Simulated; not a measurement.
Species: Rf. Configuration: [Rn] 5f14 6d2 7s2.

Method: scalar-relativistic Kohn-Sham, LDA (Slater exchange, Perdew-Wang correlation), spin-unpolarised, spherical densities, point nucleus; hard spherical wall at 15 bohr; computed with a radial shooting solver on a logarithmic mesh with Libxc functionals.

Energy parts (eV):
total: -1047809.18
kinetic: 1321549.93
electron-nucleus: -2735619.21
Hartree: 381913.08
exchange-correlation: -15652.99

Orbitals (lengths in bohr, moments of r in powers of bohr):
orbital,occ.,eigenvalue (eV),<r^4>
1s,2,-158201.2,9.752e-08
2s,2,-31088.29,0.00001250
2p,6,-24403.56,0.00001339
3s,2,-8143.871,0.0004415
3p,6,-6340.930,0.0005956
3d,10,-5088.597,0.0004701
4s,2,-2218.648,0.008435
4p,6,-1634.223,0.01279
4d,10,-1157.256,0.01560
4f,14,-687.1763,0.01514
5s,2,-526.3563,0.1311
5p,6,-336.1810,0.2310
5d,10,-169.2847,0.4320
6s,2,-77.8901,3.010
6p,6,-33.5793,8.838
5f,14,-17.5070,2.364
7s,2,-6.0469,230.1
6d,2,-2.3173,209.6
7p,0,-1.2420,1617
7d,0,1.2733,8843
6f,0,2.2323,10580

The highest occupied level is 6d at -2.317 eV. The density falls to 0.001 e/bohr^3 at r = 4.96 bohr. The pressure on the wall is 0.0000871 GPa.

The calculation behind this took 0.22 s (wall time) on one thread (processor not recorded).
